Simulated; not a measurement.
Saddle point of C2H4ClI, closed shell (C₂H₄ClI (ClCCI) → C₂H₃Cl (C=CCl) + HI; bonds formed: I1–H8; bonds broken: I1–C2, C5–H8), PBE0-D4/def2-TZVP structure:

| atom | x (Å) | y (Å) | z (Å) |
| --- | --- | --- | --- |
| I1 | -2.4952 | 0.7302 | -0.2321 |
| C2 | 0.0494 | -0.8237 | -0.2415 |
| H3 | -0.4421 | -1.5499 | 0.3934 |
| H4 | 0.0033 | -0.9659 | -1.3138 |
| C5 | 0.6845 | 0.2750 | 0.3275 |
| Cl6 | 1.7001 | 1.2889 | -0.6475 |
| H7 | 0.9704 | 0.2444 | 1.3749 |
| H8 | -0.4704 | 0.8009 | 0.3390 |

Energies are electronic, without zero-point energy. Barriers and step energies count from the start structure reached by relaxing down the imaginary mode; all methods use the PBE0-D4 structures, on which another method's saddle can fall below an end. Basis: def2-TZVPP, with def2-QZVPP for the basis limit; cores frozen in the correlated methods. Filled d shells of the heavier atoms are correlated. Core potentials replace the inner electrons of the atoms past krypton. The def2 sets are not built for correlating such inner shells, so the correlated values are less sure here. B3LYP uses VWN-RPA correlation. Extrapolation: Hartree–Fock as exp(−7.88 √X), correlation as X^−2.97.

```json
{"method": "SPW92", "barrier (kJ/mol)": "217.4", "step energy (kJ/mol)": "102.2"}
{"method": "PBE-D4", "barrier (kJ/mol)": "218.8", "step energy (kJ/mol)": "85.1"}
{"method": "BLYP-D4", "barrier (kJ/mol)": "211.6", "step energy (kJ/mol)": "68.4"}
{"method": "r2SCAN-D4", "barrier (kJ/mol)": "232.5", "step energy (kJ/mol)": "86.8"}
{"method": "B97M-V", "barrier (kJ/mol)": "245.3", "step energy (kJ/mol)": "81.1"}
{"method": "PBE0-D4", "barrier (kJ/mol)": "249.3", "step energy (kJ/mol)": "95.6"}
{"method": "B3LYP-D4", "barrier (kJ/mol)": "237.3", "step energy (kJ/mol)": "78.1"}
{"method": "r2SCAN0-D4", "barrier (kJ/mol)": "255.0", "step energy (kJ/mol)": "95.1"}
{"method": "BHLYP-D4", "barrier (kJ/mol)": "267.8", "step energy (kJ/mol)": "89.3"}
{"method": "CAM-B3LYP-D4", "barrier (kJ/mol)": "260.6", "step energy (kJ/mol)": "82.8"}
{"method": "wB97X-V", "barrier (kJ/mol)": "278.4", "step energy (kJ/mol)": "96.0"}
{"method": "wB97M-V", "barrier (kJ/mol)": "?", "step energy (kJ/mol)": "88.4"}
{"method": "B2PLYP", "barrier (kJ/mol)": "252.1", "step energy (kJ/mol)": "80.9"}
{"method": "PBE-QIDH", "barrier (kJ/mol)": "?", "step energy (kJ/mol)": "102.6"}
{"method": "RPA on PBE", "barrier (kJ/mol)": "?", "step energy (kJ/mol)": "86.4"}
{"method": "HF", "barrier (kJ/mol)": "285.0", "step energy (kJ/mol)": "75.2"}
{"method": "MP2", "barrier (kJ/mol)": "288.9", "step energy (kJ/mol)": "96.8"}
{"method": "CCSD", "barrier (kJ/mol)": "285.2", "step energy (kJ/mol)": "86.0"}
{"method": "CCSD(T)", "barrier (kJ/mol)": "270.3", "step energy (kJ/mol)": "85.8"}
```

(1) Fill in the withheld barriers. (Judge from chemistry; the value comes from the calculation.)

T1 diagnostic: at most 0.032. The T1 diagnostic is large here, which may signal multireference character or strong orbital relaxation, so CCSD(T) is less sure.

## Answers

(1) Computed: PBE-QIDH 274.8; RPA on PBE 261.0; wB97M-V 268.0 kJ/mol. Each is the energy of the saddle less that of the start structure, by the same method.

For comparison, the barrier by CCSD(T) at an estimated basis limit (MP2 extrapolated from triple and quadruple zeta, plus CCSD(T) − MP2 in triple zeta) is 267.1 kJ/mol.

For scale, one of the runs: CCSD(T)/def2-TZVPP, 210 basis functions, launched by `dft run in.yaml --threads 4 --pin off --events-out ev --progress --plain --max-ram 9574MiB`. Time: 32 s of wall clock on 4 CPU threads of an Intel Xeon 6975P-C; the host was shared. Peak host memory: 3.6 GiB.
